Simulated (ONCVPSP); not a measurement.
## PBE ONCV dataset for cerium, scalar-relativistic all-electron reference.

Input for ONCVPSP 4.0.1:

```
# ATOM AND REFERENCE CONFIGURATION
# atsym  z   nc   nv     iexc    psfile
  Ce 58.00   10    4        4      upf
#
#   n    l    f
    1    0    2.00
    2    0    2.00
    2    1    6.00
    3    0    2.00
    3    1    6.00
    3    2   10.00
    4    0    2.00
    4    1    6.00
    4    2   10.00
    4    3    1.00
    5    0    2.00
    5    1    6.00
    5    2    1.00
    6    0    2.00
#
# PSEUDOPOTENTIAL AND OPTIMIZATION
# lmax
    3
#
#   l,   rc,      ep,       ncon, nbas, qcut
    0    2.50    0.00    4    7    5.10
    1    1.70    0.00    4    7    5.20
    2    2.95    0.00    4    9    4.40
    3    2.75    0.12    4    8    3.90
#
# LOCAL POTENTIAL
# lloc, lpopt,  rc(5),   dvloc0
    4    5    1.65    3.00
#
# VANDERBILT-KLEINMAN-BYLANDER PROJECTORs
# l, nproj, debl
    0    2    1.30
    1    2    4.00
    2    2    1.90
    3    2    0.80
#
# MODEL CORE CHARGE
# icmod, fcfact, rcfact
    3    2.75    1.15
#
# LOG DERIVATIVE ANALYSIS
# epsh1, epsh2, depsh
   -3.00    5.00    0.02
#
# OUTPUT GRID
# rlmax, drl
    6.00    0.01
#
# TEST CONFIGURATIONS
# ncnf
    4
# nvcnf
#   n    l    f
    4
    5    0    2.00
    5    1    6.00
    5    2    1.00
    6    0    1.00
#
    4
    5    0    2.00
    5    1    6.00
    5    2    1.00
    6    0    0.00
#
    4
    5    0    2.00
    5    1    6.00
    5    2    0.00
    6    0    0.00
#
    4
    5    0    2.00
    5    1    6.00
    5    2    2.00
    6    0    0.00
#
```

Command:

```bash
oncvpsp.x < Ce.dat > Ce.out
```

Output (shortened: citation, most of the input echo, consistency checks and plot data are left out):

```
[... start of the log left out ...]
         0.00001     0.00027        8.74

Calculating optimized projector #   2

 for l=   2

    Fraction of norm inside rc  0.171988
    Optimizing pswf for qcut=   4.40 a_B^-1,  ecut=   9.66 Ha
    Residual kinetic energy error=  1.66D-05 Ha

    Energy error per electron        Cutoff
         Ha          eV             Ha
         0.01000     0.27211        5.86
         0.00100     0.02721        7.55
         0.00010     0.00272        8.79
         0.00001     0.00027        9.95

   Wellstate for l =  3  n =  5
     eigenvalue =   0.1200
     asymptotic potential =   0.6200
     half-point radius = 16.0613

   Wellstate for l =  3  n =  6
     eigenvalue =   0.9200
     asymptotic potential =   1.4200
     half-point radius =  5.9844

Calculating optimized projector #   1

 for l=   3

    Fraction of norm inside rc  0.008033
    Optimizing pswf for qcut=   3.90 a_B^-1,  ecut=   7.62 Ha
    Residual kinetic energy error=  9.54D-04 Ha
 ERROR pspot:  first pseudo wave function has node,          program will stop
 ERROR pspot: try changing psp parameters for this l
```

The run stopped because the optimised pseudo-wave of the first projector has a node, so the radial equation cannot be inverted for a potential.

The run took about 1.6 s on one core of a shared server CPU.
